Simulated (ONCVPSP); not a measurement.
**LDA (Perdew-Zunger) ONCV dataset for Hg, scalar-relativistic all-electron reference.**

```
Element                 : mercury (Hg)
Generator               : ONCVPSP 4.0.1
Type                    : optimised norm-conserving Vanderbilt (ONCV)
Functional              : LDA (Perdew-Zunger)
Relativity              : scalar-relativistic
Frozen core             : [Kr] 4d10
Valence charge          : 34
Reference configuration : 4f14 5s2 5p6 5d10 6s2
Partial waves           : 5s+6s: rc 1.75 bohr, ncon 4, nbas 7, qcut 7.8 1/bohr, 2 projectors; 5p: rc 1.20 bohr, ncon 4, nbas 8, qcut 5.9 1/bohr, 2 projectors, debl 1.1 Ha; 5d: rc 1.80 bohr, ncon 3, nbas 8, qcut 7 1/bohr, 2 projectors, debl 0.6 Ha; 4f: rc 0.95 bohr, ncon 3, nbas 7, qcut 20.1 1/bohr, local
Local potential         : the f channel
Core correction         : Teter function fitted to the true core (icmod 2), fcfact 0.55
```

In the p channel the program set the typed energies aside and used -2.453, 0.250 Ha.

All-electron outer shells of the reference configuration (LDA (Perdew-Zunger), scalar-relativistic, ld1.x):

```
shell  level (eV)  outermost node (bohr)  outermost maximum (bohr)
   4d     -348.69                   0.20                      0.40
   5s     -118.56                   0.47                      0.82
   4f      -96.34                      –                      0.37
   5p      -66.76                   0.51                      0.92
   5d      -10.07                   0.55                      1.17
   6s       -7.13                   1.08                      2.21
```

(1) Estimate the cutoffs (Ha) at which the residual kinetic energy of the hardest occupied pseudo-wave falls to 1 and 0.1 mHa per electron.

(2) Does the potential have ghost states?

(3) Which valence shell sets the plane-wave cutoff?

(4) Tests: 4f14 5s2 5p6 5d10 6s1; 4f14 5s2 5p6 5d10 6s0; 4f14 5s2 5p6 5d9 6s0; 4f14 5s2 5p6 5d10 6s0 6p1. Which has the largest error in its energy relative to the reference configuration, and how large is it?

## Answers

(1) 167 Ha and 181 Ha.

(2) Ghosts flagged at negative energy: s at -799.4 eV, p at -267.3 eV, d at -531.5 eV; no localised positive-energy state flagged. A true bound ghost makes a file unfit for plane-wave use.

(3) 4f: 167 Ha for 1 mHa per electron, against 129 Ha for 5p.

(4) 4f14 5s2 5p6 5d9 6s0, with -29 meV (all-electron minus pseudo) on +66.26 eV.

Time and hardware: the ONCVPSP run behind this took 4.2 s on one thread (processor not recorded).
